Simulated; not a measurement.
Results of a calculation; reference values are marked as such.
The terbium ion Tb+, configuration [Kr] 4d10 4f9 5s1.5 5p6 6s1 5f0.5 (fractional occupations, a model configuration). Level of theory: Dirac Kohn-Sham, BLYP, spin-unpolarised, spherical densities, finite nucleus; open shells fill j = l - 1/2 first; Fermi nuclear charge, rms radius 5.06 fm (a radial shooting solver on a logarithmic mesh with Libxc functionals).

Unscreened Slater integrals over Kohn-Sham orbitals (eV). Large and small components are both included. Empty in this configuration: 5f7/2.

\begin{tabular}{lr}
integral & value \\ \hline
F0(5f5/2,5f5/2) & 2.5525 \\
F2(5f5/2,5f5/2) & 1.3645 \\
F4(5f5/2,5f5/2) & 0.89565 \\
F0(5f5/2,6s1/2) & 3.2271 \\
G3(5f5/2,6s1/2) & 0.32529 \\
F0(5f5/2,4f7/2) & 3.2991 \\
F2(5f5/2,4f7/2) & 0.10475 \\
F4(5f5/2,4f7/2) & 0.025594 \\
G2(5f5/2,4f7/2) & 0.024299 \\
G4(5f5/2,4f7/2) & 0.016434 \\
G6(5f5/2,4f7/2) & 0.012080 \\
F0(5f5/2,4f5/2) & 3.2996 \\
F2(5f5/2,4f5/2) & 0.10176 \\
F4(5f5/2,4f5/2) & 0.024855 \\
G0(5f5/2,4f5/2) & 0.029835 \\
G2(5f5/2,4f5/2) & 0.024115 \\
G4(5f5/2,4f5/2) & 0.016274 \\
F0(5f5/2,5f7/2) & 2.5505 \\
F2(5f5/2,5f7/2) & 1.3639 \\
F4(5f5/2,5f7/2) & 0.89544 \\
G2(5f5/2,5f7/2) & 1.3639 \\
G4(5f5/2,5f7/2) & 0.89543 \\
G6(5f5/2,5f7/2) & 0.65718 \\
F0(6s1/2,6s1/2) & 6.9703 \\
F0(6s1/2,4f7/2) & 9.0431 \\
G3(6s1/2,4f7/2) & 0.38931 \\
F0(6s1/2,4f5/2) & 9.0541 \\
G3(6s1/2,4f5/2) & 0.37730 \\
F0(6s1/2,5f7/2) & 3.2213 \\
G3(6s1/2,5f7/2) & 0.32114 \\
F0(4f7/2,4f7/2) & 28.831 \\
F2(4f7/2,4f7/2) & 13.281 \\
F4(4f7/2,4f7/2) & 8.2535 \\
F6(4f7/2,4f7/2) & 5.9159 \\
F0(4f7/2,4f5/2) & 29.072 \\
F2(4f7/2,4f5/2) & 13.407 \\
F4(4f7/2,4f5/2) & 8.3347 \\
G2(4f7/2,4f5/2) & 13.378 \\
G4(4f7/2,4f5/2) & 8.3171 \\
G6(4f7/2,4f5/2) & 5.9625 \\
F0(4f7/2,5f7/2) & 3.2958 \\
F2(4f7/2,5f7/2) & 0.10630 \\
F4(4f7/2,5f7/2) & 0.026903 \\
F6(4f7/2,5f7/2) & 0.015546 \\
G0(4f7/2,5f7/2) & 0.033098 \\
G2(4f7/2,5f7/2) & 0.026579 \\
G4(4f7/2,5f7/2) & 0.017903 \\
G6(4f7/2,5f7/2) & 0.013144 \\
F0(4f5/2,4f5/2) & 29.317 \\
F2(4f5/2,4f5/2) & 13.538 \\
F4(4f5/2,4f5/2) & 8.4189 \\
F0(4f5/2,5f7/2) & 3.2963 \\
F2(4f5/2,5f7/2) & 0.10338 \\
F4(4f5/2,5f7/2) & 0.026198 \\
G2(4f5/2,5f7/2) & 0.026338 \\
G4(4f5/2,5f7/2) & 0.017704 \\
G6(4f5/2,5f7/2) & 0.012994 \\
F0(5f7/2,5f7/2) & 2.5485 \\
F2(5f7/2,5f7/2) & 1.3633 \\
F4(5f7/2,5f7/2) & 0.89524 \\
F6(5f7/2,5f7/2) & 0.65710 \\
\end{tabular}

The run behind this took 0.25 s of wall time on one thread (processor not recorded).
